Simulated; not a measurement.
Gas-phase electronic energies from the program, PBE0-D4/def2-TZVP geometries. CBS: MP2 limit from def2 TZ/QZ plus the TZ coupled-cluster correction, frozen cores. This one scheme is used for every species. DFT in def2-TZVPP. B3LYP here is the variant with VWN-RPA as its local correlation; programs differ in this. HSE06 is defined as in plane-wave codes. Close contacts that the SMILES don't draw, and that count in the energies: S···B 2.10 Å in `BC([SiH3])=S`.

Consider the formal exchange of groups at a B–C bond: `BC([SiH3])=S` + `C#CC` → `BC#CC` + `[SiH3]C=S`.

`BC([SiH3])=S`:

```xyz
9

B    -1.104   -0.944    0.957
C    -0.356    0.152    0.175
Si    1.130    0.585   -0.866
S    -1.610    1.070    0.671
H    -0.766   -1.178    2.081
H    -1.823   -1.688    0.355
H     1.096    2.015   -1.252
H     1.095   -0.291   -2.063
H     2.337    0.280   -0.057
```

`C#CC`:

Cartesian coordinates in Å:
```
C 1.568 0.120 0.647
C 0.461 0.035 0.190
C -0.875 -0.067 -0.361
H 2.549 0.195 1.051
H -1.430 0.862 -0.211
H -0.839 -0.270 -1.434
H -1.433 -0.875 0.118
```

`BC#CC`:

```xyz
9

B     1.900    0.017   -1.309
C     0.673   -0.002   -0.459
C    -0.326   -0.015    0.230
C    -1.517   -0.022    1.047
H     2.837    0.691   -0.997
H     1.951   -0.642   -2.305
H    -2.116    0.868    0.829
H    -1.265    0.005    2.110
H    -2.137   -0.900    0.853
```

`[SiH3]C=S`:

Cartesian coordinates in Å:
```
Si 0.172 -0.416 0.662
C -0.322 0.520 -0.892
S 0.652 1.536 -1.675
H 1.564 -0.070 1.029
H 0.038 -1.875 0.401
H -0.771 -0.054 1.755
H -1.333 0.360 -1.281
```

(1) Is it downhill or uphill in electronic energy at CCSD(T)/CBS, and by how much? (Best estimate.)

(2) What do these levels give: r2SCAN0-D4, HSE06-D4, B3LYP, HF/def2-SVP, HF/def2-TZVPP, CCSD(T)/def2-TZVPP? (Estimate.)

Largest T1 diagnostic among the species: 0.020.

Answers

(1) The program gave: Downhill: ΔE = -12.9 kJ/mol.

(2) The program gave: r2SCAN0-D4 -10.7, HSE06-D4 -7.8, B3LYP -25.9, HF/def2-SVP -51.2, HF/def2-TZVPP -50.6, CCSD(T)/def2-TZVPP -14.0 kJ/mol.

The D4 term adds +4.5 kJ/mol with B3LYP and +2.3 kJ/mol with PBE0; it sums over pairs of atoms, weighted by their polarisabilities, and B3LYP, whose exchange is more repulsive, gets the larger term. From PBE to PBE0 (25 % exact exchange), in def2-TZVPP and without D4, ΔE moves by −4.5 kJ/mol.

Wall times of runs on species here (7 to 9 atoms): CCSD(T)/def2-SVP single point (4 runs), 0.45 to 3.3 s each; PBE0-D4/def2-TZVPP single point (4 runs), 0.75 to 4 s each; r2SCAN0-D4/def2-TZVPP single point (4 runs), 1.3 to 7.5 s each; CCSD(T)/def2-TZVPP single point (4 runs), 7 to 82 s each; PBE0-D4/def2-TZVP relaxation (4 runs), 4.9 to 46 s each; PBE0-D4/def2-TZVP vibrational analysis (4 runs), 21 s to 2.5 min each. They ran on 2 to 4 threads of AMD EPYC 9R45 or Arm Neoverse V1. The hosts were shared, and the program was a development build.
